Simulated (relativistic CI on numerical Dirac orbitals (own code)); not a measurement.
Ions with 79 electrons, Es20+ to Lr24+

These numbers are calculated, not measured: Dirac-Coulomb-Breit CI, orbitals from a KLI potential per configuration, model QED, unscaled Slater integrals (own radial code, finite nucleus).

Configuration list (outside the closed core [Xe] 4f14): 5d10 6s, 5d10 5f, 5d10 6p, 5d10 6d, 5d9 6s 5f, 5d10 6f, 5d9 6s2. Levels of other configurations are missing.

Energies above each ion's lowest level, in eV. Levels are followed by their leading LS label, which can pass from one level to another where the coupling changes.

| Ion | 5d10 6s 2S_1/2 | 5d10 5f 2F°_5/2 | 5d10 5f 2F°_7/2 | 5d10 6p 2P°_1/2 | 5d10 6p 2P°_3/2 | 5d10 6d 2D_3/2 | 5d10 6d 2D_5/2 |
| --- | --- | --- | --- | --- | --- | --- | --- |
| Es20+ | 0 | 17.393 | 20.347 | 32.095 | 63.903 | 113.88 | 119.26 |
| Fm21+ | 0 | 14.32 | 17.61 | 33.512 | 68.393 | 120.61 | 126.53 |
| Md22+ | 0 | 11.131 | 14.777 | 34.942 | 73.104 | 127.56 | 134.06 |
| No23+ | 0 | 7.8399 | 11.862 | 36.382 | 78.044 | 134.74 | 141.84 |
| Lr24+ | 0 | 4.4562 | 8.876 | 37.825 | 83.218 | 142.16 | 149.89 |

The lowest level keeps the configuration 5d10 6s and J = 1/2 throughout.

Between Z = 100 and 103 the energy of 5d10 5f 2F°_5/2 follows a local power law Z^-39.5. For orientation: electrostatic splittings inside a shell grow about linearly with the screened charge, excitations that change n as its square, and fine structure as its fourth power; written in Z itself the exponents are larger, since the screened charge grows faster in proportion.

For Lr24+ NIST ASD gives another ground level, 5f 2F°5/2.

Time and hardware: 5 timed runs behind this took 0.43 to 0.55 s of wall time each (median 0.46 s), on one thread (processor not recorded).
